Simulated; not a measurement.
Reaction (formal exchange of groups at the Al–S bond): `[CH3][Al]([SiH3])[SH]` + `BC` → `B[CH2][Al]([CH3])[SiH3]` + H₂S

Gas-phase electronic energies from the program, PBE0-D4/def2-TZVP geometries. CCSD(T)/CBS adds triple-zeta CCSD(T) − MP2 to the extrapolated MP2 energy (def2 sets, frozen cores). This one scheme is used for every species. DFT in def2-TZVPP. B3LYP here is the variant with VWN-RPA as its local correlation; programs differ in this. Each species was taken in one conformer, which may not be the lowest.

```
                  species  B3LYP energy (Eh)
  `[CH3][Al]([SiH3])[SH]`         -972.59342
                     `BC`          -65.97601
`B[CH2][Al]([CH3])[SiH3]`         -639.10836
                      H₂S         -399.42676
```

(1) Work out ΔE.

Largest T1 diagnostic among the species: 0.012.

Results:

(1) ΔE = (-639.10836) + (-399.42676) − (-972.59342) − (-65.97601) = 0.03431 Eh = +21.5 kcal/mol. CCSD(T)/CBS gives +20.5 kcal/mol.

From BLYP to BHLYP (50 % exact exchange), in def2-TZVPP and without D4, ΔE moves by +1.8 kcal/mol. In def2-TZVPP, CCSD(T) changes the Hartree–Fock value by −5.3 kcal/mol (the triples alone add −0.6 kcal/mol) and MP2 changes it by −4.8 kcal/mol.

Wall-clock times of runs on species here (3 to 15 atoms): PBE0-D4/def2-TZVPP single point (4 runs), 0.25 to 4.1 s each; PBE0-D4/def2-TZVP vibrational analysis (4 runs), 2.9 s to 3.8 min each. They ran on 2 to 4 threads of AMD EPYC 7B13 or Arm Neoverse V1 (where recorded). Some hosts were shared, so the times are rough. The program was a development build.
